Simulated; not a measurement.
Reactions of `[BH2][Zn][S][SiH3]`.

Isolated molecules relaxed with PBE0-D4/def2-TZVP; ΔE leaves out vibrations. CBS: MP2 limit from def2 TZ/QZ plus the TZ coupled-cluster correction, frozen cores. This one scheme is used for every species. DFT in def2-TZVPP. For Ge outer-core shells are correlated without core-valence functions, which leaves a few kJ/mol of doubt a bond. Scalar relativity is left out up to krypton. Each species was taken in one conformer, which may not be the lowest.

```json
{"reaction": "`[BH2][Zn][S][SiH3]` + `CF` → `BF` + `[CH3][Zn][S][SiH3]`", "PBE0-D4 (kJ/mol)": "-235", "PBE-D4 (kJ/mol)": "-233", "CCSD/CBS(def2) (kJ/mol)": "-241"}
{"reaction": "`[BH2][Zn][S][SiH3]` + `C[CH](C)[GeH3]` → `B[CH](C)[GeH3]` + `[CH3][Zn][S][SiH3]`", "PBE0-D4 (kJ/mol)": "-71", "PBE-D4 (kJ/mol)": "-73", "CCSD/CBS(def2) (kJ/mol)": "-65"}
{"reaction": "`[BH2][Zn][S][SiH3]` + `C[CH2][Zn][CH3]` → `[CH3][Zn][S][SiH3]` + `B[CH2][Zn][CH3]`", "PBE0-D4 (kJ/mol)": "-121", "PBE-D4 (kJ/mol)": "-119", "CCSD/CBS(def2) (kJ/mol)": "-118"}
{"reaction": "`[BH2][Zn][S][SiH3]` + `CCBS` → `BCBS` + `[CH3][Zn][S][SiH3]`", "PBE0-D4 (kJ/mol)": "-72", "PBE-D4 (kJ/mol)": "-72", "CCSD/CBS(def2) (kJ/mol)": "-70"}
{"reaction": "`[BH2][Zn][S][SiH3]` + `NC1CO1` → `[BH2][Zn][NH2]` + `[SiH3]SC1CO1`", "PBE0-D4 (kJ/mol)": "102", "PBE-D4 (kJ/mol)": "90", "CCSD/CBS(def2) (kJ/mol)": "100"}
{"reaction": "`[BH2][Zn][S][SiH3]` + `C[CH2][Zn][CH3]` → `[BH2][Zn][CH2]C` + `[CH3][Zn][S][SiH3]`", "PBE0-D4 (kJ/mol)": "11", "PBE-D4 (kJ/mol)": "13", "CCSD/CBS(def2) (kJ/mol)": "9"}
```

(1) Give the CCSD(T)/CBS values in the same order. (Estimate.)

Largest T1 diagnostic: 0.016, for `[BH2][Zn][NH2]`.

## Answers

(1) Computed: -243, -69, -121, -72, 97, 10 kJ/mol.

Wall-clock times of runs on species here (4 to 14 atoms): PBE-D4/def2-TZVPP single point (14 runs), 0.4 to 10 s each on 2 to 4 threads; PBE0-D4/def2-TZVP vibrational analysis (10 runs), 2.1 s to 12 min each on 2 to 4 threads, plus one NVIDIA H100 GPU for one of the runs. They ran on various AMD EPYC, Arm Neoverse and Intel Xeon processors (where recorded). Some hosts and some GPUs were shared, so the times are rough. The program was a development build.
